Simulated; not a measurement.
All-electron atom: P in [Ne] 3s2 3p3 (the NIST ground configuration).

Calculated with a radial shooting solver on a logarithmic mesh with Libxc functionals: scalar-relativistic Kohn-Sham, SCAN, spin-polarised, spherical densities, finite nucleus; open shells are filled with parallel spins first; meta-GGA in the generalised Kohn-Sham scheme; Fermi nuclear charge, rms radius 3.1889 fm.

Energy parts (hartree):
part                      energy
total                 -342.16102
kinetic                343.26254
electron-nucleus      -816.06769
Hartree                153.93603
exchange-correlation   -23.29190

Orbitals (lengths in bohr, moments of r in powers of bohr; r(90%) holds 90 % of the orbital's charge):
1s up: occ. 1; eigenvalue (hartree) -77.03159; <1/r> 14.64; r(90%) 0.185
1s down: occ. 1; eigenvalue (hartree) -77.01548; <1/r> 14.65; r(90%) 0.185
2s up: occ. 1; eigenvalue (hartree) -6.54384; <1/r> 2.837; r(90%) 0.812
2s down: occ. 1; eigenvalue (hartree) -6.53388; <1/r> 2.833; r(90%) 0.812
2p up: occ. 3; eigenvalue (hartree) -4.65544; <1/r> 2.714; r(90%) 0.808
2p down: occ. 3; eigenvalue (hartree) -4.63646; <1/r> 2.711; r(90%) 0.808
3s up: occ. 1; eigenvalue (hartree) -0.57759; <1/r> 0.7113; r(90%) 2.89
3s down: occ. 1; eigenvalue (hartree) -0.44286; <1/r> 0.7113; r(90%) 2.94
3p up: occ. 3; eigenvalue (hartree) -0.24565; <1/r> 0.5818; r(90%) 3.61

The highest occupied level is 3p up at -6.684 eV. The electron density at the nucleus is 2390 e/bohr^3 (large components only). The density falls to 0.001 e/bohr^3 at r = 4.20 bohr. For comparison, the ionisation energy in NIST's Atomic Spectra Database is 10.487 eV (measured). In exact Kohn-Sham theory the highest level is minus the ionisation energy, but local and semilocal functionals leave it too shallow, through self-interaction and a potential that decays too fast; potentials with the right tail come closer. Spin moment in Bohr magnetons: 3. Summed over all electrons, <r^2> = 29.91 bohr^2, which gives a Langevin (diamagnetic) susceptibility term of -23.7 x 10^-6 cm^3/mol.

Empty levels of this run are not shown, since the potential may be unsettled where no density lies.

Timing: the run behind this took 0.86 s (wall time) on one thread (processor not recorded).
